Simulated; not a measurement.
**Energy profile**

The step: C₂H₆BFO ([CH3][O][B]([CH3])[F]) → CH₂BFO ([F][B]1[CH2][O]1) + CH₄; bonds formed: B1–C4, C2–H5; bonds broken: B1–C2, C4–H5 (atoms numbered as in the saddle structure below).

B1  (-0.498, -0.317, 0.351)
C2  (1.242, -0.107, 0.569)
O3  (-0.839, -1.050, -0.790)
C4  (-1.097, 0.335, -0.988)
H5  (0.245, 0.676, 0.019)
F6  (-1.093, -0.374, 1.564)
H7  (1.591, 0.652, 1.268)
H8  (1.856, -0.145, -0.329)
H9  (1.300, -1.075, 1.072)
H10  (-0.563, 0.778, -1.828)
H11  (-2.143, 0.627, -0.908)
(Å)

Electronic energies by CCSD(T) at an estimated basis limit (MP2 extrapolated from triple and quadruple zeta, plus CCSD(T) − MP2 in triple zeta), on PBE0-D4/def2-TZVP structures; C₂H₆BFO, closed shell; no counterpoise correction. Computed with an electronic-structure code (basis: def2-TZVPP and def2-QZVPP); correlated methods freeze the cores. Extrapolation: Hartree–Fock as exp(−7.88 √X), correlation as X^−2.97.

(1) Give the profile in kcal/mol, counted from the start structure. (To be estimated.)

The T1 diagnostic stays at or below 0.015.

Answers

(1) By the calculation:
```tsv
point	kcal/mol
start structure	0.00
saddle	84.27
end structure	45.50
separated: CH₂BFO (linked as [F][B]1[CH2][O]1; B1, O3, C4, F6, H10, H11; singlet) + CH₄ (C2, H5, H7, H8, H9; singlet)	46.84
```

For scale, one of the runs: CCSD(T)/def2-TZVPP, 239 basis functions, launched by `dft run in.yaml --threads 4 --pin off --events-out ev --progress --plain --max-ram 9574MiB`. Time: 2.2 min of wall clock on 4 CPU threads of an Arm Neoverse V1; the host was shared. Peak host memory: 5 GiB.
